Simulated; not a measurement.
Born–Oppenheimer molecular dynamics of FH₉O₃Si₃ (16 atoms, charge 0, multiplicity 1). It starts at the highest image of a converged band. Of that band: Neighbouring images differ by up to 3.6 eV, so the band resolves the path poorly. A vibrational analysis at the climbing image gives one clearly imaginary mode, 1638i cm⁻¹: a first-order saddle point.

Method: RHF/6-31G*.

```yaml
ensemble: NVE (velocity Verlet)
time_step: 0.5 fs
steps_asked: 200
starting_velocities_drawn_for: 300 K
seed: 7364
```

Frames 5 fs apart, positions in Å, forces in eV/Å.

Velocities at 25 fs (Å/ps):

```
Si -2.82 -10.41 4.39
H 2.80 12.58 -40.89
O -4.33 -0.61 1.79
Si -1.10 2.71 -0.59
H 11.02 7.63 -4.04
H 1.47 -0.66 15.54
H -12.29 -1.84 -1.71
O 1.55 -3.36 -2.54
Si 0.23 2.56 -0.67
H 11.45 -14.72 0.33
H -13.46 -14.44 -0.55
H 10.63 -1.82 -0.12
O -8.63 -11.64 -8.18
H 2.45 -11.13 6.22
F 12.45 18.64 4.33
H 35.41 64.01 -1.98
```

```xyz
16
Properties=species:S:1:pos:R:3:forces:R:3 time_fs=25 energy_less_start_eV=-0.914 T=806
Si 0.131 0.069 0.319 0.23 -1.35 1.15
H 0.257 0.209 1.881 -0.42 -0.35 -1.88
O 1.503 -0.179 -0.587 -1.23 0.31 1.03
Si 2.237 -1.432 -1.344 0.36 0.14 -0.80
H 1.646 -1.741 -2.672 -0.17 0.11 0.28
H 3.644 -1.086 -1.638 -0.06 0.14 0.19
H 2.227 -2.629 -0.532 -0.06 -0.44 0.36
O -0.839 1.169 -0.428 0.56 -0.17 0.70
Si -2.299 1.275 -1.165 0.06 1.03 0.09
H -3.246 0.567 -0.332 -0.52 -0.52 0.15
H -2.859 2.678 -1.271 0.62 -0.59 0.09
H -2.158 0.728 -2.500 -0.19 -0.25 -0.43
O -0.641 -1.422 0.325 0.35 0.89 -0.86
H -1.484 -1.305 0.728 -0.47 -0.45 0.27
F 1.302 1.852 1.177 1.34 2.60 2.52
H 1.392 2.162 2.095 -0.40 -1.12 -2.87
16
Properties=species:S:1:pos:R:3:forces:R:3 time_fs=30 energy_less_start_eV=-1.143 T=933
Si 0.116 0.011 0.338 -1.26 -1.33 -4.98
H 0.243 0.248 1.636 0.29 0.45 3.56
O 1.473 -0.181 -0.571 -0.54 -0.26 0.59
Si 2.233 -1.419 -1.349 0.14 -0.35 0.56
H 1.676 -1.692 -2.674 -0.24 0.04 -0.14
H 3.650 -1.072 -1.542 0.03 0.11 0.06
H 2.161 -2.663 -0.520 0.04 0.36 -0.28
O -0.828 1.151 -0.435 0.21 -0.19 0.73
Si -2.297 1.288 -1.168 0.62 -2.13 0.25
H -3.234 0.456 -0.333 0.08 0.29 -0.46
H -2.871 2.595 -1.264 0.01 1.00 0.06
H -2.135 0.706 -2.530 -0.33 0.21 0.24
O -0.682 -1.473 0.280 -0.28 1.12 0.19
H -1.504 -1.416 0.774 0.53 -0.39 -0.39
F 1.371 1.958 1.205 0.18 -0.40 -2.34
H 1.543 2.418 1.930 0.52 1.47 2.34
16
Properties=species:S:1:pos:R:3:forces:R:3 time_fs=35 energy_less_start_eV=-1.530 T=1145
Si 0.091 -0.054 0.330 -1.47 1.03 0.85
H 0.250 0.312 1.838 -0.28 -0.87 -1.85
O 1.435 -0.187 -0.546 0.44 -0.84 -0.10
Si 2.230 -1.407 -1.350 -0.15 0.31 0.53
H 1.659 -1.628 -2.693 0.08 0.09 0.06
H 3.657 -1.034 -1.432 -0.13 -0.01 -0.13
H 2.102 -2.642 -0.555 0.09 -0.06 -0.12
O -0.813 1.129 -0.432 -0.30 -0.32 0.49
Si -2.290 1.287 -1.169 0.51 -0.93 0.35
H -3.224 0.397 -0.418 -0.09 0.38 -0.12
H -2.850 2.668 -1.237 0.42 -0.30 0.18
H -2.181 0.722 -2.528 -0.10 0.23 -0.07
O -0.722 -1.507 0.233 0.62 0.66 -0.15
H -1.483 -1.613 0.782 -0.10 -0.04 0.10
F 1.449 2.075 1.228 0.69 1.20 0.53
H 1.696 2.705 1.858 -0.23 -0.52 -0.55
16
Properties=species:S:1:pos:R:3:forces:R:3 time_fs=40 energy_less_start_eV=-1.696 T=1237
Si 0.054 -0.113 0.323 -1.36 1.54 0.38
H 0.212 0.216 1.769 -0.03 -0.36 -0.70
O 1.404 -0.205 -0.523 0.97 -1.01 -0.43
Si 2.226 -1.393 -1.347 -0.44 0.79 0.35
H 1.656 -1.545 -2.703 0.23 0.04 0.06
H 3.641 -0.998 -1.351 0.04 -0.06 -0.23
H 2.062 -2.639 -0.616 0.10 -0.47 0.09
O -0.803 1.103 -0.421 -0.84 -0.45 0.18
Si -2.278 1.278 -1.167 0.94 0.23 0.17
H -3.246 0.411 -0.524 -0.53 -0.12 0.49
H -2.744 2.703 -1.171 0.28 -0.50 0.15
H -2.250 0.792 -2.545 0.20 0.09 -0.35
O -0.756 -1.533 0.187 0.15 -0.17 -0.25
H -1.441 -1.811 0.778 0.10 0.19 0.05
F 1.533 2.202 1.254 1.07 2.44 1.38
H 1.840 2.981 1.721 -0.88 -2.17 -1.34
16
Properties=species:S:1:pos:R:3:forces:R:3 time_fs=45 energy_less_start_eV=-1.685 T=1232
Si 0.006 -0.161 0.314 -0.45 0.85 -2.08
H 0.181 0.058 1.657 0.32 0.51 2.24
O 1.386 -0.237 -0.505 0.43 -0.55 -0.03
Si 2.218 -1.374 -1.340 -0.07 -0.43 0.55
H 1.701 -1.454 -2.707 0.06 -0.05 -0.23
H 3.632 -0.976 -1.320 0.09 -0.08 -0.13
H 2.051 -2.712 -0.672 0.19 0.47 -0.33
O -0.805 1.071 -0.407 -0.90 -0.53 0.03
Si -2.259 1.268 -1.163 -0.04 -1.08 -0.18
H -3.354 0.427 -0.543 0.55 0.42 -0.07
H -2.582 2.661 -1.069 -0.31 0.81 0.08
H -2.276 0.887 -2.616 0.30 0.09 0.51
O -0.790 -1.561 0.137 -0.62 -0.91 -0.15
H -1.363 -1.970 0.779 0.39 0.42 -0.26
F 1.623 2.339 1.284 -1.15 -3.10 -0.87
H 1.923 3.118 1.518 1.19 3.16 0.91
16
Properties=species:S:1:pos:R:3:forces:R:3 time_fs=50 energy_less_start_eV=-1.641 T=1207
Si -0.045 -0.200 0.295 1.48 0.70 2.58
H 0.193 -0.015 1.875 -0.46 -0.13 -2.32
O 1.374 -0.277 -0.487 -0.61 0.25 0.75
Si 2.211 -1.357 -1.330 0.95 -0.49 -1.10
H 1.764 -1.372 -2.747 0.00 -0.04 0.19
H 3.638 -0.973 -1.320 -0.08 -0.04 0.05
H 2.077 -2.712 -0.785 -0.02 -0.16 0.11
O -0.820 1.030 -0.392 -0.44 -0.48 0.06
Si -2.241 1.253 -1.161 -0.62 1.89 0.24
H -3.367 0.516 -0.562 0.13 -0.18 0.07
H -2.474 2.732 -0.955 -0.18 -0.67 -0.26
H -2.234 0.995 -2.602 0.25 -0.25 -0.12
O -0.828 -1.599 0.082 -0.22 -0.25 -0.73
H -1.248 -2.067 0.776 -0.17 -0.16 0.44
F 1.712 2.473 1.313 0.65 1.66 0.13
H 2.040 3.354 1.345 -0.64 -1.66 -0.11
16
Properties=species:S:1:pos:R:3:forces:R:3 time_fs=55 energy_less_start_eV=-1.748 T=1265
Si -0.084 -0.234 0.293 1.35 -0.88 -0.53
H 0.120 -0.099 1.686 0.00 0.26 1.14
O 1.354 -0.315 -0.459 -0.56 0.39 0.79
Si 2.210 -1.345 -1.328 1.11 -0.65 -1.36
H 1.824 -1.300 -2.756 -0.17 -0.02 0.07
H 3.634 -0.978 -1.309 0.09 0.09 0.20
H 2.101 -2.735 -0.880 -0.12 -0.17 0.22
O -0.842 0.983 -0.377 -0.19 0.06 0.01
Si -2.227 1.252 -1.157 -0.55 1.92 -0.14
H -3.356 0.567 -0.563 -0.33 -0.54 0.07
H -2.417 2.696 -0.896 -0.33 -0.02 -0.30
H -2.135 1.049 -2.603 0.03 -0.32 -0.14
O -0.873 -1.644 0.021 -0.39 -0.25 0.42
H -1.126 -2.147 0.792 0.09 0.17 -0.47
F 1.804 2.612 1.345 0.70 1.96 -0.44
H 2.108 3.481 1.121 -0.72 -2.00 0.46
16
Properties=species:S:1:pos:R:3:forces:R:3 time_fs=60 energy_less_start_eV=-1.741 T=1263
Si -0.113 -0.275 0.288 0.69 -1.62 0.39
H 0.039 -0.131 1.719 -0.04 0.02 0.37
O 1.327 -0.347 -0.419 0.50 -0.08 0.12
Si 2.219 -1.338 -1.337 0.71 -0.89 -0.37
H 1.846 -1.232 -2.751 -0.19 0.01 -0.15
H 3.643 -0.966 -1.254 -0.04 0.06 0.15
H 2.099 -2.781 -0.930 -0.05 0.57 -0.03
O -0.867 0.937 -0.361 -0.10 0.73 -0.01
Si -2.218 1.266 -1.154 -1.50 0.04 -0.66
H -3.389 0.514 -0.562 0.55 0.20 -0.51
H -2.437 2.667 -0.903 -0.33 0.74 -0.14
H -2.033 1.034 -2.621 -0.23 -0.09 0.48
O -0.921 -1.691 -0.037 0.24 0.50 0.72
H -0.998 -2.223 0.749 -0.17 -0.15 -0.38
F 1.898 2.757 1.375 -0.94 -2.94 1.78
H 2.129 3.478 0.952 0.91 2.89 -1.76
16
Properties=species:S:1:pos:R:3:forces:R:3 time_fs=65 energy_less_start_eV=-1.637 T=1205
Si -0.136 -0.330 0.285 -0.18 -0.98 2.79
H -0.040 -0.156 1.877 -0.11 -0.41 -2.24
O 1.307 -0.380 -0.378 1.33 -0.52 -0.47
Si 2.234 -1.338 -1.351 0.05 0.67 -0.10
H 1.829 -1.162 -2.767 0.10 -0.03 0.21
H 3.644 -0.939 -1.168 -0.11 -0.02 -0.08
H 2.085 -2.734 -0.979 -0.05 -0.45 0.11
O -0.893 0.901 -0.345 0.06 0.85 0.23
Si -2.222 1.282 -1.157 -1.00 1.27 -0.31
H -3.333 0.484 -0.658 -0.39 -0.10 0.02
H -2.523 2.754 -0.950 0.15 -0.79 -0.19
H -1.978 0.996 -2.562 -0.14 0.05 -0.44
O -0.967 -1.730 -0.085 0.54 0.98 0.44
H -0.915 -2.339 0.634 -0.22 -0.47 0.04
F 1.991 2.899 1.408 0.47 1.74 -1.82
H 2.167 3.544 0.724 -0.50 -1.79 1.82
16
Properties=species:S:1:pos:R:3:forces:R:3 time_fs=70 energy_less_start_eV=-1.772 T=1279
Si -0.161 -0.393 0.301 -0.67 -0.54 -2.60
H -0.137 -0.258 1.650 0.27 0.13 2.89
O 1.305 -0.421 -0.343 1.04 -0.61 -0.48
Si 2.249 -1.333 -1.364 -0.65 0.41 0.84
H 1.830 -1.098 -2.751 0.15 -0.03 -0.11
H 3.628 -0.916 -1.099 0.18 -0.06 -0.23
H 2.064 -2.755 -1.012 0.14 -0.02 -0.14
O -0.918 0.878 -0.326 0.03 0.54 0.34
Si -2.233 1.307 -1.162 -0.37 -0.89 -0.94
H -3.346 0.442 -0.760 -0.31 0.16 0.16
H -2.586 2.714 -1.032 0.08 0.32 0.18
H -1.958 0.972 -2.575 -0.11 0.31 -0.09
O -1.004 -1.759 -0.123 0.47 -0.19 0.76
H -0.882 -2.509 0.466 -0.21 0.54 -0.58
F 2.086 3.048 1.435 0.09 0.58 -1.18
H 2.153 3.454 0.598 -0.13 -0.63 1.18
16
Properties=species:S:1:pos:R:3:forces:R:3 time_fs=75 energy_less_start_eV=-1.844 T=1319
Si -0.190 -0.459 0.304 -0.05 0.75 0.82
H -0.182 -0.358 1.821 0.22 -0.11 -1.15
O 1.318 -0.471 -0.315 -0.27 -0.34 0.06
Si 2.259 -1.325 -1.370 -0.27 -0.17 0.84
H 1.865 -1.041 -2.754 0.08 -0.01 -0.12
H 3.643 -0.909 -1.083 0.02 -0.13 -0.25
H 2.072 -2.785 -1.075 0.19 0.42 -0.24
O -0.943 0.862 -0.302 0.00 -0.15 0.36
Si -2.249 1.325 -1.176 -0.57 -1.68 -0.92
H -3.423 0.441 -0.826 0.43 0.61 0.04
H -2.627 2.727 -1.076 0.19 0.34 0.35
H -1.963 1.016 -2.612 -0.04 0.30 0.32
O -1.036 -1.785 -0.154 0.00 0.35 -0.26
H -0.886 -2.635 0.224 0.09 -0.12 0.15
F 2.180 3.197 1.456 0.12 -0.46 2.80
H 2.142 3.340 0.595 -0.15 0.41 -2.80
16
Properties=species:S:1:pos:R:3:forces:R:3 time_fs=80 energy_less_start_eV=-1.720 T=1251
Si -0.220 -0.520 0.309 0.61 1.54 1.12
H -0.177 -0.470 1.865 0.06 -0.01 -1.79
O 1.328 -0.526 -0.286 -1.17 -0.16 0.37
Si 2.268 -1.317 -1.371 0.22 0.54 -0.18
H 1.919 -0.987 -2.776 -0.03 0.00 0.26
H 3.666 -0.930 -1.121 -0.02 -0.02 -0.04
H 2.119 -2.749 -1.187 -0.04 -0.55 0.04
O -0.968 0.844 -0.273 -0.17 -0.79 0.11
Si -2.268 1.332 -1.196 0.58 0.62 0.34
H -3.438 0.553 -0.874 -0.53 -0.33 0.28
H -2.618 2.798 -1.043 0.45 -0.76 0.21
H -1.973 1.123 -2.603 0.19 -0.07 -0.44
O -1.067 -1.810 -0.187 -0.27 -0.20 -0.40
H -0.883 -2.722 -0.011 0.14 0.24 0.12
F 2.276 3.348 1.480 -0.53 -0.47 -3.11
H 2.113 3.203 0.535 0.50 0.43 3.11
```

Of the whole run (100 fs, mean temperature of the second half 1252 K): The conserved energy stayed within 0.24 meV per atom of its start (net change -0.097 meV per atom), so the integration is sound. The kinetic energy rose, since the run started high on the potential surface and went downhill. It ends in pieces (FH + H8O3Si3), so much of that is their flight and rotation, not heat. A run of 0.1 ps of so small a system gives no equilibrium averages. The orbitals stay closed-shell, which can raise the energy where a bond breaks towards radicals; this wasn't checked here.

Time of the run: 9.5 min on 4 threads of Arm Neoverse N1 (shared host), peak memory 0.36 GiB.
